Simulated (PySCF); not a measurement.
Ac⁶⁴⁺: ionisation energy

Ac⁶⁴⁺ [Ar] 3d7 [3d3/2^4 3d5/2^3, M_J = 9/2] → Ac⁶⁵⁺ [Ar] 3d6 [3d3/2^4 3d5/2^2, M_J = 4], as a difference of total energies. Calculation: PySCF 2.14, in an uncontracted even-tempered set (15 s from 21 bohr⁻², ratio 2.8; 13 p from 28 bohr⁻², ratio 2.8; 8 d from 28 bohr⁻², ratio 2.8; 3 f from 95 bohr⁻², ratio 3); the two-component X2C-1e Hamiltonian. Correlated levels: [Ne] frozen; the 72 highest virtual spinors dropped. "Screened" scales the spin-orbit matrix elements by Boettger's factors to mimic the two-electron term; Breit and QED terms are absent.

```
                    method  ionisation energy (eV)
           GHF (spin-free)                  7324.0
          GMP2 (spin-free)                  7325.0
 GHF (screened spin-orbit)                  7268.5
GMP2 (screened spin-orbit)                  7268.7
```

Breit and QED terms and the two-electron picture change are absent.

The spin-free rows relax to the high-spin LS determinant and lack the spin-orbit shift.

The labels give the starting determinants; with spin-orbit coupling the two ends relaxed to ⟨J²⟩ = 24.75, ⟨L²⟩ = 16.56, ⟨S²⟩ = 2.49 and ⟨J²⟩ = 20.00, ⟨L²⟩ = 13.76, ⟨S²⟩ = 2.74.

For comparison: 7265 ± 24 eV (theoretical estimate listed by NIST; NIST Atomic Spectra Database, ionization energies).
